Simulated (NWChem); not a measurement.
|  | SMILES | formula | geometry optimised at |
|---|---|---|---|
| A | [F][Sn]([F])([F])[OH] | SnHOF3 | PBE0/def2-SVP |
| B | [Cl][Sn]([F])([OH])[F] | SnHOClF2 | PBE0/def2-SVP |
| C | [OH][Sn]([Br])([F])[F] | SnHOBrF2 | PBE0/def2-SVP |
| D | [InH2][I] | InH2I | PBE0/def2-SVP |

Problem. Rank by static isotropic polarisability, lowest first, as NWChem gives it at B3LYP/def2-SVPD; def2 core potentials past Kr. Flexible species stand in one conformer each, which need not be the lowest.

Solution. A (39.3 bohr³), B (54.0 bohr³), C (62.0 bohr³), D (78.0 bohr³)
